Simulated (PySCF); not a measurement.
CHF₂, doublet, at a GFN2-xTB geometry; PySCF with DF-MP2/def2-SVP.

A correct input:

Input for PySCF:
```python
from pyscf import gto, scf, mp

mol = gto.Mole()
mol.atom = '''
    C     0.064014   -0.000538    0.500388
    F    -0.080716    1.095665   -0.231130
    F    -0.060291   -1.095920   -0.236100
    H     0.884973    0.005520    1.202744
'''
mol.basis = 'def2-svp'
mol.charge = 0
mol.spin = 1
mol.verbose = 3
mol.build()

mf = scf.UHF(mol)
mf = mf.density_fit(auxbasis='def2-universal-jkfit')
mf.kernel()

pt = mp.MP2(mf, frozen=3)
pt.kernel()
print('E(MP2) = %.10f' % pt.e_tot)
```

It converges to -237.55364 Eh.

Edit:
```diff
-pt = mp.MP2(mf, frozen=3)
-pt.kernel()
+pt = mp.MP2(mf)
+pt.kernel(3)
 print('E(MP2) = %.10f' % pt.e_tot)
```

Problem. What happens when this is run?

Solution. The core count was passed to kernel() in place of the constructor. The run ends without an error, but with the wrong result: -237.56040 Eh against -237.55364 Eh for the correct input (-4.24 kcal/mol). Signs: MP2 correlation energy -0.4852 Eh in place of -0.4784 Eh.

Edit:
```diff
 pt.kernel()
-print('E(MP2) = %.10f' % pt.e_tot)
+print('E(MP2) = %.10f' % pt.e_corr)
```

Problem. What does the program do after this edit?

Solution. pt.e_corr was printed as the total energy. The run ends without an error and prints the correlation energy, -0.47841 Eh, under the name of the total, which is -237.55364 Eh.

Edit:
```diff
-pt = mp.MP2(mf, frozen=3)
+pt = mf.MP2(frozen=3)
 pt.kernel()
```

Problem. What happens when this is run?

Solution. frozen was passed through mf.MP2(...) on a density-fitted mean field. The run ends without an error, but with the wrong result: -237.56040 Eh against -237.55364 Eh for the correct input (-4.24 kcal/mol). Signs: MP2 correlation energy -0.4852 Eh in place of -0.4784 Eh.
